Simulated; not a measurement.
Values are calculated unless marked as measured or tabulated.
All-electron atom: Pu in [Rn] 5f6 7s2 (the NIST ground configuration). Level of theory: Dirac Kohn-Sham, PBE, spin-unpolarised, spherical densities, point nucleus; open shells fill j = l - 1/2 first (a radial shooting solver on a logarithmic mesh with Libxc functionals).

Spin-orbit splittings of the eigenvalues, e(l+1/2) - e(l-1/2), with zeta = 2 splitting/(2l+1) and mean radii in bohr:

shell  occ.  splitting (eV)  zeta (eV)  <r> j=l-1/2  <r> j=l+1/2
2p        6            4265       2843      0.04412      0.05464
3p        6           988.4      658.9       0.1336       0.1525
3d       10           197.9      79.17       0.1313       0.1369
4p        6           260.5      173.7       0.3069       0.3440
4d       10           47.53      19.01       0.3398       0.3508
4f       14           12.62      3.605       0.3380       0.3433
5p        6           63.17      42.11       0.6643       0.7439
5d       10           9.372      3.749       0.8288       0.8570
5f        6          0.9895     0.2827        1.432        1.519
6p        6           9.800      6.533        1.598        1.861

The run behind this needed 0.22 s on one thread of Arm Neoverse V2. The host was shared, so the time is rough.
